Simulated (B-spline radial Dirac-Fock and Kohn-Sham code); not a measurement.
**Form factor and incoherent scattering function of Cm⁵⁷⁺**

System: curium as Cm⁵⁷⁺ in the configuration [Kr] 4d3.

Method: configuration-average Dirac-Fock orbitals. Computed with a radial atomic solver. f₀ is the Fourier transform of the spherical electron density, S the Waller-Hartree incoherent function, and s = sin θ/λ. The electron scattering factor follows from the Mott-Bethe formula f_e = 0.023934 Å⁻¹·(Z − f₀)/s².

| s (Å⁻¹) | f₀ | S | f_e (Å) |
| --- | --- | --- | --- |
| 0 | 39.000 | 0.000 | – |
| 0.05 | 38.974 | 0.024 | 545.946 |
| 0.1 | 38.895 | 0.096 | 136.674 |
| 0.15 | 38.765 | 0.215 | 60.882 |
| 0.2 | 38.585 | 0.379 | 34.354 |
| 0.25 | 38.354 | 0.587 | 22.075 |
| 0.3 | 38.076 | 0.837 | 15.404 |
| 0.35 | 37.752 | 1.125 | 11.381 |
| 0.4 | 37.384 | 1.449 | 8.768 |
| 0.45 | 36.974 | 1.806 | 6.976 |
| 0.5 | 36.525 | 2.191 | 5.694 |
| 0.6 | 35.523 | 3.035 | 4.021 |
| 0.7 | 34.402 | 3.953 | 3.009 |
| 0.8 | 33.187 | 4.918 | 2.349 |
| 0.9 | 31.906 | 5.908 | 1.894 |
| 1 | 30.584 | 6.904 | 1.566 |
| 1.1 | 29.246 | 7.890 | 1.320 |
| 1.2 | 27.914 | 8.858 | 1.132 |
| 1.4 | 25.341 | 10.714 | 0.863 |
| 1.6 | 22.981 | 12.449 | 0.683 |
| 1.8 | 20.893 | 14.059 | 0.555 |
| 2 | 19.092 | 15.545 | 0.460 |
| 2.5 | 15.657 | 18.718 | 0.308 |
| 3 | 13.189 | 21.222 | 0.220 |
| 3.5 | 11.166 | 23.281 | 0.166 |
| 4 | 9.419 | 25.063 | 0.130 |
| 5 | 6.853 | 28.025 | 0.085 |
| 6 | 5.473 | 30.300 | 0.060 |

f₀ starts at the number of electrons, 39, and has fallen to half at s ≈ 1.95 Å⁻¹. The sum of ⟨r²⟩ over the electrons is 1.422 bohr². For an ion f_e diverges as s goes to zero, because of the net charge.
